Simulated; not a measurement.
PBE against PBE0 for [Zn(OH)2]+, multiplicity 2. Each level is taken at its own relaxed geometries (where no basis is named, def2-TZVP; DFT functionals carry a dispersion term only where D3 is named).

The structure compared is the lowest at PBE0 among those that both levels reach and that pass the checks made (modes over 15 cm⁻¹, clear bonding, no singlet with degenerate open orbitals and, where defined, T1 under 0.022 for singlets or 0.03 for open shells and <S²> within 0.1 of the pure value). Its geometry at PBE0:

```xyz
5

Zn     0.0634    -0.1988     0.0000
O      0.3370    -0.2450     1.7538
H      0.1788     0.5190     2.3327
O     -0.1329    -0.3948    -1.7538
H     -0.4463     0.3197    -2.3327
```
Charge +1, spin multiplicity 2.

```csv
quantity,PBE,PBE0,PBE − PBE0
mean O–H bond (Å),0.984,0.971,+0.013
mean O–Zn bond (Å),1.792,1.776,+0.016
highest mode (cm⁻¹),3598,3768,-170
harmonic zero-point energy (kcal/mol),15.11,15.45,-0.34
```

The ab initio and DFT runs are unrestricted. Only some starts were tried; other isomers or loose complexes may lie lower. Modes are matched by rank, not by symmetry. 

PBE0 is itself an approximate functional, so these are differences between two approximations. Differences are taken before rounding.
Like structures have the same bonds, angles within 12° and torsions within 30°; open shells and d-metal species must also agree within 0.045 Å and 12 % in the top mode, and such a diatomic may not be both longer by over 0.015 Å and stiffer by over 3 % at one level, to screen out the grossest mismatches of electronic state.
The multiplicity was held at 2; other spin states were not compared, and one may lie lower.
Bonds are judged by distance (1.2 times the sum of covalent radii, 1.32 for bridging hydrogen, 1.5 where pieces are held stiffly; atoms across a flat four-ring of two O, N, S or halogen bridges, and doubly bridged s-block atoms, are not joined).
